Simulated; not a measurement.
Reactions of `[CH3][Mo]([OH])(=[S])=[S]`.

Isolated molecules relaxed with PBE0-D4/def2-TZVP; ΔE leaves out vibrations. CCSD(T)/CBS adds triple-zeta CCSD(T) − MP2 to the extrapolated MP2 energy (def2 sets, frozen cores). def2 core potentials past Kr. For Ge, Mo outer-core shells are correlated without core-valence functions, which leaves a few kJ/mol of doubt a bond. Scalar relativity is left out up to krypton. One conformer a species, not always the lowest.

Problem. Order these by ΔE at CCSD(T)/CBS, lowest first. (An estimate is asked.)
A. `[CH3][Mo]([OH])(=[S])=[S]` + `CN(C)[Si]N(C)C` → `C[N](C)[Mo]([OH])(=[S])=[S]` + `C[Si]N(C)C`
B. `[CH3][Mo]([OH])(=[S])=[S]` + `[NH2][Ge]([NH2])([F])[F]` → `[NH2][Mo]([OH])(=[S])=[S]` + `[CH3][Ge]([NH2])([F])[F]`
C. `[CH3][Mo]([OH])(=[S])=[S]` + `COC(N)(F)F` → `[CH3][Mo]([NH2])(=[S])=[S]` + `COC(O)(F)F`
D. `[CH3][Mo]([OH])(=[S])=[S]` + `N[SiH2]CO` → `[OH][Mo]([OH])(=[S])=[S]` + `CC[SiH2]N`
E. `[CH3][Mo]([OH])(=[S])=[S]` + `C=CCB(F)F` → `[OH][Mo]([F])(=[S])=[S]` + `C=CCB(C)F`
F. `[CH3][Mo]([OH])(=[S])=[S]` + `ClB1C[SiH]1[GeH3]` → `[CH3][Mo](=[S])(=[S])[Cl]` + `OB1C[SiH]1[GeH3]`

Solution. D (-143.4 kJ/mol), F (-78.9 kJ/mol), B (-47.5 kJ/mol), A (-9.7 kJ/mol), C (+12.5 kJ/mol), E (+42.2 kJ/mol).

Largest T1 diagnostic: 0.025, for `[CH3][Mo]([OH])(=[S])=[S]`, so its coupled-cluster energy is less sure.

Wall-clock times of runs on species here: PBE0-D4/def2-TZVP vibrational analysis (15 runs), 80 s to 4 min each. They ran on 2 to 4 threads of various AMD EPYC, Arm Neoverse and Intel Xeon processors (where recorded), plus one NVIDIA H100 GPU for one of the runs. Some shared hosts and GPUs; development build.
